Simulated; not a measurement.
The numbers below are computed, except where a source is named.
Ionisation of the curium ion Cm3+, [Rn] 5f7, to Cm4+, [Rn] 5f6, under several functionals. Scalar-relativistic Kohn-Sham, spin-unpolarised, spherical densities, point nucleus; a radial shooting solver on a logarithmic mesh with Libxc functionals.

functional                               E(Cm3+) (hartree)  Exc (hartree)  IE (eV)  -e(HOMO) (eV)  <r> HOMO (bohr)  IE error (eV)
exchange-only B88                              -31220.3876      -505.4461   36.956         29.357            1.204         -0.744
PBEsol                                         -31216.8194      -502.0348   38.383         30.732            1.199         +0.683
exchange-only LDA                              -31198.7660      -483.9949   36.872         29.279            1.205         -0.828
XLYP                                           -31227.0125      -512.0889   38.145         30.520            1.202         +0.445
PBE                                            -31224.2353      -509.3787   38.349         30.702            1.199         +0.649
LDA (Slater exchange, VWN5 correlation)        -31208.9648      -494.2772   38.608         30.960            1.199         +0.908

NIST Atomic Spectra Database: 37.7 eV (semi-empirical). Closest: XLYP. The Delta-SCF values span 1.74 eV, the total energies 28.25 hartree. The highest occupied level is 5f. Spin polarisation and multiplet splitting are left out, so open shells lie too high by an amount that depends on their filling. Spin-orbit splitting is averaged out at the scalar-relativistic level.

Beside tabulated values, note that spin-unpolarised runs miss the spin-polarisation part of the exchange energy of open shells, and scalar-relativistic runs lack spin-orbit coupling.

Cost: 12 timed runs behind this took 0.19 to 0.21 s of wall time each (median 0.21 s), on one thread (processor not recorded).
